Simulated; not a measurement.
Results of a calculation; reference values are marked as such.
All-electron atom: Po V in [Xe] 4f14 5d10 6p(up 1, down 1) 6s(up 0, down 0) (spins set by hand, not the high-spin state). Code: a radial shooting solver on a logarithmic mesh with Libxc functionals. Model: scalar-relativistic Kohn-Sham, PBE, spin-polarised, spherical densities, point nucleus.

X-ray form factor f0, the Fourier transform of the density (f0(0) = 80):

sin(theta)/lambda (1/angstrom)  f0 (electrons)
0.05                                    79.270
0.1                                     77.229
0.15                                    74.246
0.2                                     70.739
0.25                                    67.036
0.3                                     63.345
0.4                                     56.406
0.5                                     50.346
0.6                                     45.243
0.8                                     37.348
1                                       31.310
1.25                                    25.286
1.5                                     20.783
2                                       15.628

Time and hardware: the calculation behind this took 0.3 s of wall time on one thread (processor not recorded).
